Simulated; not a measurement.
Neutral moscovium, [Rn] 5f14 6d10 7s2 7p3. All-electron calculation, non-relativistic Kohn-Sham, PBE, spin-polarised, spherical densities, point nucleus. Program: a radial shooting solver on a logarithmic mesh with Libxc functionals. Every spin shell is full or empty, so the densities are truly spherical. Functionals are evaluated on that one density, not self-consistently. Rank these exchange functionals by their error against the exact value of the orbitals, and give that value: LDA, PBEsol, revPBE, PW91, PW86, OPTX, WC, AM05, SOGGA, G96, EV93, SCAN, r2SCAN, MS2, TASK.

Answer. Exact: -620.459 hartree. From best to worst, with 100 (|E| - |E exact|)/|E exact| (equal figures are ties): PW91 0.00, SCAN -0.08, r2SCAN -0.29, revPBE -0.30, G96 +0.44, PW86 -0.54, WC -0.57, EV93 -0.63, MS2 -0.72, PBEsol -1.59, SOGGA -1.59, TASK -1.61, OPTX +2.26, AM05 -3.12, LDA -3.26.

Timing: the calculation behind this took 0.54 s of wall time on one thread (processor not recorded).
